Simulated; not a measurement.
The geometry has D2d symmetry (within 0.05 Å) and had no frequency check at the DFT level, so a distortion to lower symmetry isn't ruled out.

B3LYP has the VWN-RPA correlation part, as in Gaussian. 

# Si28H36 (central vacancy) (charge 0, multiplicity 1)

These are B3LYP-D3(BJ)/def2-SVP // PBE-D3(BJ)/def2-SVP values and carry that method's errors.

The HOMO is -6.68 eV. The dipole moment is 0.00 D, the LUMO is -1.88 eV and the HOMO–LUMO gap is 4.79 eV. The total energy comes out as -8125.9548 Ha and the cost comes out as roughly 23 core-minutes.

Bonds (Å): Si1–Si4 2.453, Si1–Si5 2.411, Si1–Si7 2.367, Si1–Si10 2.367, Si2–Si3 2.453, Si2–Si6 2.367, Si2–Si8 2.411, Si2–Si11 2.367, Si3–Si9 2.367, Si3–Si13 2.411, Si3–Si14 2.367, Si4–Si12 2.367, Si4–Si15 2.367, Si4–Si16 2.411, Si5–Si17 2.378, Si5–Si19 2.378, Si5–H29 1.517, Si6–Si17 2.350, Si6–Si20 2.350, Si6–H30 1.509, Si7–Si18 2.350, Si7–Si21 2.350, Si7–H31 1.509, Si8–Si18 2.378, Si8–Si22 2.378, Si8–H32 1.517, Si9–Si19 2.350, Si9–Si20 2.350, Si9–H33 1.509, Si10–Si23 2.350, Si10–Si24 2.350, Si10–H34 1.509, Si11–Si25 2.350, Si11–Si26 2.350, Si11–H35 1.509, Si12–Si21 2.350, Si12–Si22 2.350, Si12–H36 1.509, Si13–Si23 2.378, Si13–Si27 2.379, Si13–H37 1.517, Si14–Si25 2.350, Si14–Si28 2.350, Si14–H38 1.509, Si15–Si24 2.350, Si15–Si27 2.350, Si15–H39 1.509, Si16–Si26 2.379, Si16–Si28 2.379, Si16–H40 1.517, Si17–H41 1.510, Si17–H42 1.501, Si18–H43 1.501, Si18–H44 1.510, Si19–H45 1.510, Si19–H46 1.501, Si20–H47 1.508, Si20–H48 1.506, Si21–H49 1.508, Si21–H50 1.506, Si22–H51 1.509, Si22–H52 1.501, Si23–H53 1.501, Si23–H54 1.510, Si24–H55 1.506, Si24–H56 1.508, Si25–H57 1.506, Si25–H58 1.508, Si26–H59 1.501, Si26–H60 1.510, Si27–H61 1.510, Si27–H62 1.501, Si28–H63 1.501, Si28–H64 1.510. Bond angles (°): Si4–Si1–Si5 141.6, Si4–Si1–Si7 103.7, Si4–Si1–Si10 103.8, Si5–Si1–Si7 99.5, Si5–Si1–Si10 99.6, Si7–Si1–Si10 104.1, Si3–Si2–Si6 103.7, Si3–Si2–Si8 141.6, Si3–Si2–Si11 103.8, Si6–Si2–Si8 99.6, Si6–Si2–Si11 104.1, Si8–Si2–Si11 99.5, Si2–Si3–Si9 103.8, Si2–Si3–Si13 141.6, Si2–Si3–Si14 103.7, Si9–Si3–Si13 99.6, Si9–Si3–Si14 104.1, Si13–Si3–Si14 99.6, Si1–Si4–Si12 103.7, Si1–Si4–Si15 103.7, Si1–Si4–Si16 141.6, Si12–Si4–Si15 104.1, Si12–Si4–Si16 99.6, Si15–Si4–Si16 99.6, Si1–Si5–Si17 125.1, Si1–Si5–Si19 125.1, Si1–Si5–H29 96.2, Si17–Si5–Si19 94.3, Si17–Si5–H29 107.3, Si19–Si5–H29 107.3, Si2–Si6–Si17 103.1, Si2–Si6–Si20 106.7, Si2–Si6–H30 111.0, Si17–Si6–Si20 107.1, Si17–Si6–H30 113.3, Si20–Si6–H30 114.9, Si1–Si7–Si18 103.2, Si1–Si7–Si21 106.7, Si1–Si7–H31 111.0, Si18–Si7–Si21 106.9, Si18–Si7–H31 113.3, Si21–Si7–H31 114.9, Si2–Si8–Si18 125.2, Si2–Si8–Si22 125.1, Si2–Si8–H32 96.2, Si18–Si8–Si22 94.3, Si18–Si8–H32 107.3, Si22–Si8–H32 107.3, Si3–Si9–Si19 103.3, Si3–Si9–Si20 106.7, Si3–Si9–H33 111.0, Si19–Si9–Si20 106.9, Si19–Si9–H33 113.3, Si20–Si9–H33 114.9, Si1–Si10–Si23 103.2, Si1–Si10–Si24 106.6, Si1–Si10–H34 111.0, Si23–Si10–Si24 107.1, Si23–Si10–H34 113.3, Si24–Si10–H34 114.9, Si2–Si11–Si25 106.6, Si2–Si11–Si26 103.2, Si2–Si11–H35 111.0, Si25–Si11–Si26 107.0, Si25–Si11–H35 114.9, Si26–Si11–H35 113.3, Si4–Si12–Si21 106.6, Si4–Si12–Si22 103.1, Si4–Si12–H36 110.9, Si21–Si12–Si22 107.2, Si21–Si12–H36 114.8, Si22–Si12–H36 113.3, Si3–Si13–Si23 125.0, Si3–Si13–Si27 125.3, Si3–Si13–H37 96.2, Si23–Si13–Si27 94.3, Si23–Si13–H37 107.3, Si27–Si13–H37 107.3, Si3–Si14–Si25 106.7, Si3–Si14–Si28 103.0, Si3–Si14–H38 111.0, Si25–Si14–Si28 107.2, Si25–Si14–H38 114.9, Si28–Si14–H38 113.2, Si4–Si15–Si24 106.7, Si4–Si15–Si27 103.1, Si4–Si15–H39 111.0, Si24–Si15–Si27 107.0, Si24–Si15–H39 114.9, Si27–Si15–H39 113.3, Si4–Si16–Si26 125.2, Si4–Si16–Si28 125.2, Si4–Si16–H40 96.2, Si26–Si16–Si28 94.2, Si26–Si16–H40 107.3, Si28–Si16–H40 107.3, Si5–Si17–Si6 104.9, Si5–Si17–H41 104.9, Si5–Si17–H42 115.9, Si6–Si17–H41 111.3, Si6–Si17–H42 112.3, H41–Si17–H42 107.4, Si7–Si18–Si8 105.0, Si7–Si18–H43 112.4, Si7–Si18–H44 111.1, Si8–Si18–H43 115.9, Si8–Si18–H44 104.8, H43–Si18–H44 107.3, Si5–Si19–Si9 104.9, Si5–Si19–H45 104.9, Si5–Si19–H46 115.9, Si9–Si19–H45 111.1, Si9–Si19–H46 112.4, H45–Si19–H46 107.4, Si6–Si20–Si9 99.1, Si6–Si20–H47 111.9, Si6–Si20–H48 112.2, Si9–Si20–H47 111.9, Si9–Si20–H48 112.3, H47–Si20–H48 109.2, Si7–Si21–Si12 99.1, Si7–Si21–H49 112.0, Si7–Si21–H50 112.3, Si12–Si21–H49 112.0, Si12–Si21–H50 112.2, H49–Si21–H50 109.1, Si8–Si22–Si12 104.9, Si8–Si22–H51 104.9, Si8–Si22–H52 115.9, Si12–Si22–H51 111.3, Si12–Si22–H52 112.2, H51–Si22–H52 107.4, Si10–Si23–Si13 105.0, Si10–Si23–H53 112.3, Si10–Si23–H54 111.2, Si13–Si23–H53 115.9, Si13–Si23–H54 104.9, H53–Si23–H54 107.4, Si10–Si24–Si15 99.1, Si10–Si24–H55 112.2, Si10–Si24–H56 112.0, Si15–Si24–H55 112.3, Si15–Si24–H56 111.9, H55–Si24–H56 109.2, Si11–Si25–Si14 99.1, Si11–Si25–H57 112.2, Si11–Si25–H58 112.0, Si14–Si25–H57 112.2, Si14–Si25–H58 112.0, H57–Si25–H58 109.1, Si11–Si26–Si16 105.0, Si11–Si26–H59 112.4, Si11–Si26–H60 111.1, Si16–Si26–H59 116.0, Si16–Si26–H60 104.8, H59–Si26–H60 107.3, Si13–Si27–Si15 105.0, Si13–Si27–H61 104.8, Si13–Si27–H62 116.0, Si15–Si27–H61 111.2, Si15–Si27–H62 112.3, H61–Si27–H62 107.4, Si14–Si28–Si16 105.0, Si14–Si28–H63 112.2, Si14–Si28–H64 111.3, Si16–Si28–H63 115.9, Si16–Si28–H64 104.9, H63–Si28–H64 107.4.
Charge 0, spin multiplicity 1.
